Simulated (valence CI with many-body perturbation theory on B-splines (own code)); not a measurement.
E1 line list for Rn⁷²⁺

Calculated by valence CI with perturbative core correlation (CI+MBPT): four valence electrons over a frozen Dirac-Fock core [Ne], a basis of 11 s, 11 p, 10 d, 8 f, 5 g, 2 h functions for each j, with the one-electron correlation potential Σ1 (screened to all orders), the two-electron term Σ2, the three-electron term Σ3, Breit, model QED; selected single and double excitations, second order for the rest, scaled by the run's own slope (own B-spline code, finite nucleus).

The last digits are not significant, and no measured levels were compared; by estimate large intervals hold to a few tenths of a per cent, small ones and those within an open d or f shell to about a per cent. Among the levels kept, up to 590 cm⁻¹ of a level comes from second order outside the variational space, and about a tenth of that is noise between levels of different J, which matters for small intervals.

Lines 1 to 50 of 548 in falling wavelength, among levels below 24847 × 10³ cm⁻¹, chosen from the strongest by gf and those to the six lowest levels. Wavelengths and rates use the calculated energies. Electric multipoles are in the length gauge, E1 and E2 with the static RPA response of the core. Weak lines are less certain than strong ones. Lines between different terms over intervals too small for the method are left out, as are lines whose strength nearly cancels. Where a level lies close to another of its J and parity, the split of strength between their lines is uncertain. The highest levels of a list are the least certain.

Levels are named by their leading jj configuration (3d3/2^4 stands for four electrons in 3d with j = 3/2), which in mixed levels can hold well under half, so a name can repeat and another be missing. Letters in brackets count levels of one name in rising energy.

```tsv
λ vac (Å)	Upper	Lower	A (s⁻¹)	S (a.u.) with core polarisation	S without
70.03	(3s 3p1/2 3d3/2 3d5/2) J=5	(3s^2 3d3/2 3d5/2) J=4	1.97e+10	3.67e-02	3.71e-02
69.31	(3p1/2 3p3/2^2 3d3/2) J=4	(3s 3p3/2^2 3d3/2) J=3 [b]	1.13e+10	1.67e-02	1.69e-02
68.44	(3s 3p1/2 3p3/2 3d3/2) J=4	(3s^2 3p3/2 3d3/2) J=3	1.55e+10	2.21e-02	2.24e-02
61.42	(3p1/2^2 3d3/2 3d5/2) J=4	(3s 3p1/2 3d3/2 3d5/2) J=3 [d]	2.73e+10	2.81e-02	2.84e-02
60.99	(3s 3p1/2 3d3/2 3d5/2) J=3 [c]	(3s^2 3d3/2 3d5/2) J=2	1.78e+10	1.39e-02	1.41e-02
60.66	(3s 3p1/2 3d5/2^2) J=5	(3s^2 3d5/2^2) J=4	4.25e+10	5.15e-02	5.21e-02
60.16	(3s 3p1/2 3p3/2 3d5/2) J=5	(3s^2 3p3/2 3d5/2) J=4	3.21e+10	3.80e-02	3.85e-02
60.01	(3s 3p1/2^2 3p3/2) J=2	(3s^2 3p1/2 3p3/2) J=2	1.96e+10	1.05e-02	1.06e-02
59.66	(3s 3p1/2 3p3/2^2) J=3	(3s^2 3p3/2^2) J=2	2.32e+10	1.70e-02	1.73e-02
59.48	(3s 3p1/2 3d5/2^2) J=3 [a]	(3s^2 3d5/2^2) J=2	3.78e+10	2.75e-02	2.79e-02
58.62	(3s 3p1/2 3p3/2 3d5/2) J=4 [c]	(3s^2 3p3/2 3d5/2) J=3	2.13e+10	1.90e-02	1.93e-02
58.39	(3s 3p1/2 3d3/2 3d5/2) J=4 [c]	(3s^2 3d3/2 3d5/2) J=4	2.06e+10	1.82e-02	1.85e-02
57.91	(3p1/2^2 3p3/2 3d5/2) J=4	(3s 3p1/2 3p3/2 3d5/2) J=3 [c]	2.36e+10	2.04e-02	2.07e-02
57.68	(3s 3p1/2^2 3d5/2) J=3	(3s^2 3p1/2 3d5/2) J=3	2.68e+10	1.78e-02	1.80e-02
57.65	(3s 3p1/2 3p3/2 3d5/2) J=3 [b]	(3s^2 3p3/2 3d5/2) J=2	2.84e+10	1.88e-02	1.91e-02
57.49	(3p1/2^2 3d3/2 3d5/2) J=4	(3s 3p1/2 3d3/2 3d5/2) J=4 [c]	2.14e+10	1.81e-02	1.83e-02
57.20	(3s 3p1/2 3p3/2 3d3/2) J=3 [c]	(3s^2 3p3/2 3d3/2) J=3	3.21e+10	2.08e-02	2.10e-02
57.07	(3s 3p1/2^2 3d5/2) J=3	(3s^2 3p1/2 3d5/2) J=2	4.31e+10	2.77e-02	2.81e-02
57.02	(3s 3p1/2^2 3p3/2) J=2	(3s^2 3p1/2 3p3/2) J=1	2.46e+10	1.13e-02	1.14e-02
56.68	(3p1/2^2 3d3/2 3d5/2) J=2	(3s 3p1/2 3d3/2 3d5/2) J=3 [c]	2.65e+10	1.19e-02	1.21e-02
56.29	(3s 3p1/2 3d5/2^2) J=2 [b]	(3s^2 3d5/2^2) J=2	4.17e+10	1.84e-02	1.86e-02
56.21	(3p1/2^2 3p3/2 3d3/2) J=3	(3s 3p1/2 3p3/2 3d3/2) J=3 [c]	3.23e+10	1.98e-02	2.01e-02
55.61	(3s 3p1/2^2 3d3/2) J=1	(3s^2 3p1/2 3d3/2) J=2	5.42e+10	1.38e-02	1.40e-02
55.53	(3p1/2^2 3p3/2 3d5/2) J=3	(3s 3p1/2 3p3/2 3d5/2) J=2 [c]	3.42e+10	2.02e-02	2.05e-02
55.49	(3s 3p1/2 3d5/2^2) J=4 [b]	(3s^2 3d5/2^2) J=4	3.39e+10	2.58e-02	2.61e-02
55.46	(3p1/2^2 3p3/2 3d5/2) J=3	(3s 3p1/2 3p3/2 3d5/2) J=3 [d]	2.42e+10	1.43e-02	1.45e-02
54.83	(3s 3p1/2 3d3/2 3d5/2) J=3 [d]	(3s^2 3d3/2 3d5/2) J=4	3.58e+10	2.04e-02	2.07e-02
54.77	(3p1/2^2 3d5/2^2) J=4	(3s 3p1/2 3d5/2^2) J=3 [b]	6.91e+10	5.04e-02	5.11e-02
54.55	(3s 3p1/2 3d5/2^2) J=3 [b]	(3s^2 3d5/2^2) J=4	4.34e+10	2.43e-02	2.47e-02
54.48	(3p1/2 3p3/2^2 3d3/2) J=4	(3s 3p3/2^2 3d3/2) J=4	2.77e+10	1.99e-02	2.02e-02
54.36	(3p1/2 3p3/2^2 3d3/2) J=3 [a]	(3s 3p3/2^2 3d3/2) J=2 [b]	2.20e+10	1.22e-02	1.23e-02
53.86	(3p1/2^2 3d5/2^2) J=4	(3s 3p1/2 3d5/2^2) J=4 [b]	5.69e+10	3.95e-02	4.00e-02
53.75	(3s 3p1/2 3p3/2 3d5/2) J=3 [d]	(3s^2 3p3/2 3d5/2) J=3	3.49e+10	1.87e-02	1.90e-02
53.55	(3p1/2 3p3/2^2 3d3/2) J=3 [a]	(3s 3p3/2^2 3d3/2) J=3 [a]	3.14e+10	1.67e-02	1.69e-02
53.46	(3p1/2^2 3d5/2^2) J=2	(3s 3p1/2 3d5/2^2) J=1 [a]	4.81e+10	1.82e-02	1.84e-02
53.43	(3s 3p1/2^2 3d5/2) J=2	(3s^2 3p1/2 3d5/2) J=3	6.01e+10	2.26e-02	2.29e-02
53.40	(3s 3p1/2^2 3d3/2) J=2	(3s^2 3p1/2 3d3/2) J=2	4.29e+10	1.61e-02	1.63e-02
53.11	(3p1/2^2 3d3/2 3d5/2) J=3	(3s 3p1/2 3d3/2 3d5/2) J=3 [b]	5.92e+10	3.06e-02	3.10e-02
53.06	(3p1/2^2 3d5/2^2) J=2	(3s 3p1/2 3d5/2^2) J=2 [b]	7.78e+10	2.87e-02	2.91e-02
52.54	(3p1/2^2 3d3/2^2) J=2	(3s 3p1/2 3d3/2^2) J=3	5.04e+10	1.80e-02	1.83e-02
52.41	(3s 3p1/2 3p3/2^2) J=2 [b]	(3s^2 3p3/2^2) J=2	3.94e+10	1.40e-02	1.42e-02
52.25	(3s 3p1/2^2 3p3/2) J=1	(3s^2 3p1/2 3p3/2) J=2	6.39e+10	1.35e-02	1.37e-02
51.97	(3p1/2^2 3d3/2 3d5/2) J=2	(3s 3p1/2 3d3/2 3d5/2) J=2 [b]	4.92e+10	1.71e-02	1.73e-02
51.85	(3p1/2^2 3p3/2 3d5/2) J=1	(3s 3p1/2 3p3/2 3d5/2) J=1 [c]	6.97e+10	1.44e-02	1.46e-02
51.60	(3p1/2 3p3/2^3) J=1	(3s 3p3/2^3) J=2	7.63e+10	1.55e-02	1.57e-02
51.55	(3p1/2^2 3d5/2^2) J=0	(3s 3p1/2 3d5/2^2) J=1 [b]	1.65e+11	1.12e-02	1.13e-02
51.43	(3s 3p1/2^2 3d3/2) J=1	(3s 3p1/2^2 3p3/2) J=1	2.27e+10	4.57e-03	4.63e-03
51.33	(3p1/2 3p3/2^2 3d3/2) J=2 [a]	(3s 3p3/2^2 3d3/2) J=2 [a]	3.42e+10	1.14e-02	1.16e-02
51.13	(3s 3p1/2 3d3/2^2) J=2 [a]	(3s 3p1/2 3p3/2 3d3/2) J=2 [b]	3.40e+10	1.12e-02	1.14e-02
51.09	(3p1/2^2 3p3/2 3d5/2) J=3	(3s 3p1/2 3p3/2 3d5/2) J=4 [c]	4.21e+10	1.94e-02	1.97e-02
```

Run time: a run of the calculation behind this took 90 s on one thread of Arm Neoverse V2. The host was shared with other jobs.
